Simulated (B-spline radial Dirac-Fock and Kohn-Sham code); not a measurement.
**Binding energies of No⁸⁷⁺**

System: nobelium as No⁸⁷⁺, configuration [Ne] 3s2 3p3; nuclear rms radius 5.8989 fm (A = 259).

Level of theory: multi-electron Dirac-Fock with separately optimised hole states, Breit and Lamb-shift corrections added in first order; a radial B-spline solver. Correlation energy is missing from these numbers. Energies are counted from the vacuum level. Subshells whose hole state is unreliable or did not converge are left out.

All terms are in eV, carry their sign (relaxation lowers the binding energy) and add up to the binding energy; ⟨r⟩ is the mean radius of the orbital in the initial state.

```
  subshell  −ε (Koopmans)  relaxation    Breit  self-energy  vacuum polarisation  binding energy  ⟨r⟩ (bohr)
    K (1s)       159289.2      -40.80  -680.94      -529.02               155.61        158194.1       0.012
   L1 (2s)        37969.8       -7.58   -87.45       -95.69                27.63         37806.7       0.047
L3 (2p3/2)        30468.0       -7.08   -66.07        -9.90                -0.63         30384.3       0.049
   M1 (3s)        15119.1       -0.81   -22.10       -25.57                 7.45         15078.1       0.118
 M2,3 (3p)        13608.9       -0.81   -22.61        -4.08                 0.41         13581.8       0.126
```

For the deepest level, K (1s), the Breit terms make up -0.430 % of the binding energy, QED -0.236 % and orbital relaxation -0.026 %.

Going to the tabulated ground configuration of the next ion removes an electron from M2,3 (3p), computed at 13581.8 eV. NIST lists 12980 ± 250 eV as the ionisation energy of this species (theoretical), -601.81 eV from the computed value. Where a p, d or f shell is open in either ion the computed value averages over both j values and all terms, while the table refers to the lowest levels; that difference holds spin-orbit splitting (largest in heavy or highly charged ions), term energies where several electrons share open shells, and correlation, and it can reach 10 % or more.
